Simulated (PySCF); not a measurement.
Isomers of C6H11PSe. Computed with TDDFT B3LYP/def2-SVPD, vertical, gas phase, core orbitals frozen in the response in PySCF. Geometries: PBE0-D3(BJ)/def2-SVP; one conformer of each isolated species. Triplets are in the Tamm–Dancoff approximation. Relativistic effects are left out although some hold elements past zinc.

A. `CCC1=CC[P@@H](=[Se])C1`
B. `CC1=C(C)[P@@H](=[Se])CC1`
C. `C1[P@]2(CC[C@@H]1CC2)=[Se]`

Lowest singlet levels (six at most, fewer where fewer were computed) with oscillator strengths:

1. 4.14 eV (f 0.013); 4.22 eV (f 0.003); 4.68 eV (f 0.002); 4.72 eV (f 0.017); 5.20 eV (f 0.005); 5.38 eV (f 0.020); T1 3.94 eV
2. 4.80 eV (f 0.003); 4.82 eV (f 0.004); 5.10 eV (f 0.037); 5.18 eV (f 0.060); 5.50 eV (f 0.020); 5.69 eV (f 0.010); T1 4.41 eV
3. 4.52 eV (f 0.000); 4.59 eV (f 0.025); 4.75 eV (f 0.001); 4.86 eV (f 0.019); 5.21 eV (f 0.028); 5.24 eV (f 0.046); T1 4.17 eV

Question: Match each spectrum to its molecule.

Answer: 1 = B, 2 = C, 3 = A.
- A: S1 at 4.52 eV, HOMO→LUMO (94%); Löwdin shares by element: HOMO (one of a set within 0.03 eV) selenium 77%, phosphorus 16%; LUMO carbon 57% or more, phosphorus 7% (atoms not listed hold the other 36%); HOMO -5.91 and LUMO -0.63 eV.
- B: S1 at 4.14 eV, HOMO→LUMO (77%), HOMO-1→LUMO (20%); Löwdin shares by element: HOMO selenium 77%, phosphorus 16%; LUMO carbon 51% or more, phosphorus 11%, selenium 6% (atoms not listed hold the other 32%); HOMO -5.75 and LUMO -0.77 eV.
- C: S1 at 4.80 eV, HOMO→LUMO (84%), HOMO→LUMO+1 (12%); Löwdin shares by element: HOMO selenium 76%, phosphorus 14%; LUMO carbon 16% or more, selenium 14%, hydrogen 7% or more (atoms not listed hold the other 62%); HOMO -5.75 and LUMO -0.18 eV; point group Cs.

Time and hardware: 3 timed runs behind this (TDDFT B3LYP/def2-SVPD; inputs of 19 atoms) took 3.1 to 11 min of wall time each, on one thread of Arm Neoverse N1 or Arm Neoverse V1. The hosts were shared with other jobs, which can slow a run.
